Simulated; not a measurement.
Gas-phase electronic energies from the program, PBE0-D4/def2-TZVP geometries. CCSD(T)/CBS is the MP2 limit (def2-TZVPP, def2-QZVPP) plus CCSD(T) − MP2 in def2-TZVPP, frozen cores. DFT in def2-TZVPP. B3LYP here is the variant with VWN-RPA as its local correlation; programs differ in this. One conformer a species, not always the lowest.

Reaction (redistribution): `N[SiH](Cl)BO` + `BC=C` → `BBO` + `C=C[SiH](N)Cl`

```tsv
level	ΔE (eV)
r2SCAN-D4	0.17
PBE0-D4	0.19
B3LYP-D4	0.19
B3LYP	0.22
HF/def2-TZVPP	0.17
CCSD/def2-TZVPP	0.16
HF/def2-QZVPP	0.17
CCSD/CBS(def2)	0.15
```

Problem. What does CCSD(T)/CBS give? (An estimate is asked.)

Solution. Computed: +0.16 eV. The listed levels differ from it by 0.01, 0.03, 0.03, 0.06, 0.01, 0.00, 0.01, -0.01 eV.

Largest T1 diagnostic among the species: 0.013.

From PBE to PBE0 (25 % exact exchange), in def2-TZVPP and without D4, ΔE moves by −0.03 eV.

CCSD(T)/CBS has its own doubt, a few kJ/mol and more with outer-core shells, so smaller differences from it don't rank the levels.

Wall times of runs on species here (7 to 11 atoms): PBE0-D4/def2-TZVPP single point (4 runs), 1.2 to 3.5 s each; CCSD(T)/def2-TZVPP single point (4 runs), 12 s to 2.4 min each. They ran on 2 to 4 threads of Arm Neoverse V1 or Arm Neoverse V2 (where recorded). Some hosts were shared, and the program was a development build.
